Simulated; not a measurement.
Values are calculated unless marked as measured or tabulated.
The lutetium ion Lu45+, 26 electrons, occupied as [Ne] 3p6 3d8 4s2 (not the ground configuration).

Level of theory: Dirac Kohn-Sham, SOGGA, spin-unpolarised, spherical densities, finite nucleus; open shells fill j = l - 1/2 first; Fermi nuclear charge, rms radius 5.37 fm (a radial shooting solver on a logarithmic mesh with Libxc functionals).

Energy parts (hartree):
| part | energy |
|---|---|
| total | -12897.5964 |
| kinetic | 14493.3192 |
| electron-nucleus | -29437.2425 |
| Hartree | 2248.9592 |
| exchange-correlation | -202.6322 |

Orbitals (lengths in bohr, moments of r in powers of bohr):
orbital  occ.  eigenvalue (hartree)       <r^4>
1s1/2       2             -2413.777   7.072e-07
2s1/2       2             -485.7293   0.0001055
2p1/2       2             -468.5594  0.00006377
2p3/2       4             -427.1262  0.00008945
3s1/2       0             -172.4639    0.003409
3p1/2       2             -165.2394    0.002955
3p3/2       4             -155.5852    0.003715
3d3/2       4             -143.9615    0.002383
3d5/2       4             -141.7804    0.002554
4s1/2       2             -85.87000     0.04481
4p1/2       0             -82.76409     0.04365
4p3/2       0             -79.38078     0.05150

The highest occupied level is 4s1/2 at -2336.6 eV. The configuration is held as typed, so some empty levels lie below it. Summed over all electrons, <r^2> = 1.005 bohr^2, which gives a Langevin (diamagnetic) susceptibility term of -0.796 x 10^-6 cm^3/mol.

Run time: the run behind this took 0.08 s of wall time on one thread (processor not recorded).
